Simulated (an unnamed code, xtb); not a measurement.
Two isomers of C4HFN2O

We compare X, `N#Cc1ncoc1F`, a singlet, with Y, `N#Cc1ocnc1F`, a singlet. Both are isolated molecules in the gas phase, relaxed with r2SCAN-D4/def2-SVP.

Quicker runs give these differences E(Y) − E(X): GFN2-xTB −0.066 eV; HF/STO-3G +0.115 eV (at GFN2-xTB geometries); r2SCAN-D4/def2-SVP//GFN2-xTB −0.102 eV.

Task: Estimate which is lower in electronic energy at CCSD(T)/def2-SVP + ΔMP2/def2-TZVPP, and by roughly how much.

Result: Too close to call at this level: CCSD(T)/def2-SVP + ΔMP2/def2-TZVPP gives E(Y) − E(X) = −0.041 eV.

Level by level:

| level | geometry | E(Y) − E(X) (eV) | departure from the last row (eV) | job, with rough time for the two |
| --- | --- | --- | --- | --- |
| GFN2-xTB | GFN2-xTB | −0.066 | −0.025 | optimisation |
| HF/STO-3G | GFN2-xTB | +0.115 | +0.156 | single point, 0.65 s |
| r2SCAN-D4/def2-SVP//GFN2-xTB | GFN2-xTB | −0.102 | −0.061 | single point, 3.4 s |
| r2SCAN-D4/def2-SVP | r2SCAN-D4/def2-SVP | −0.093 | −0.052 | optimisation, 59 s |
| HF/def2-SVP | r2SCAN-D4/def2-SVP | −0.016 | +0.025 | part of the CCSD(T) run |
| MP2/def2-SVP | r2SCAN-D4/def2-SVP | −0.015 | +0.026 | part of the CCSD(T) run |
| CCSD(T)/def2-SVP | r2SCAN-D4/def2-SVP | −0.029 | +0.012 | single point |
| CCSD(T)/def2-SVP + ΔMP2/def2-TZVPP | r2SCAN-D4/def2-SVP | −0.041 |  | single point, 2.1 min |

As drawn, both hold the same kinds of bond in the same numbers.

The largest departure from CCSD(T)/def2-SVP + ΔMP2/def2-TZVPP is that of HF/STO-3G, 0.156 eV. The last row adds to CCSD(T) the change of the MP2 difference between the two basis sets, here −0.012 eV.

With thermal terms from frequencies at re-optimised GFN2-xTB minima (ideal gas, soft modes damped towards free rotors, one conformer each, 298.15 K, 1 atm): the zero-point term adds +0.002 eV; ΔH is −0.040 and ΔG −0.039 eV.

The correlated steps freeze 8 core orbitals. Programs: unnamed code, xtb 6.7.1; the last row on 2 threads of AMD EPYC 7R13 Processor (Zen 3) on a shared host.
